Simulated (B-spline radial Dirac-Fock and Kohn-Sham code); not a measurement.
# Scattering functions of Cf

System: the free californium atom, [Rn] 5f9 6d1 7s2 (an excited configuration).

Level of theory: Dirac-Fock densities; a B-spline atomic structure program. f₀ is the Fourier transform of the spherical electron density, S the Waller-Hartree incoherent function, and s = sin θ/λ. The electron scattering factor follows from the Mott-Bethe formula f_e = 0.023934 Å⁻¹·(Z − f₀)/s².

```csv
s (Å⁻¹),f₀,S,f_e (Å)
0,98.000,0.000,–
0.05,96.331,2.160,15.977
0.1,92.454,5.828,13.273
0.15,87.892,9.284,10.752
0.2,83.185,12.555,8.865
0.25,78.489,15.535,7.472
0.3,73.951,18.296,6.396
0.35,69.698,20.928,5.530
0.4,65.800,23.432,4.817
0.45,62.264,25.781,4.224
0.5,59.067,27.978,3.727
0.6,53.520,32.033,2.957
0.7,48.855,35.773,2.400
0.8,44.860,39.239,1.987
0.9,41.398,42.449,1.672
1,38.365,45.432,1.427
1.1,35.673,48.196,1.233
1.2,33.249,50.724,1.076
1.4,28.988,55.037,0.843
1.6,25.330,58.518,0.679
1.8,22.218,61.475,0.560
2,19.661,64.129,0.469
2.5,15.446,69.972,0.316
3,13.160,74.837,0.226
3.5,11.479,78.646,0.169
4,9.906,81.526,0.132
5,7.253,85.545,0.087
6,5.672,88.311,0.061
```

f₀ starts at the number of electrons, 98, and has fallen to half at s ≈ 0.70 Å⁻¹. The sum of ⟨r²⟩ over the electrons is 97.90 bohr². It fixes the forward electron scattering factor, f_e(0) = (a₀/3)Σ⟨r²⟩ = 17.268 Å.

Values without a named source are computed, but for edge energies of neutral atoms, which are taken from tables.
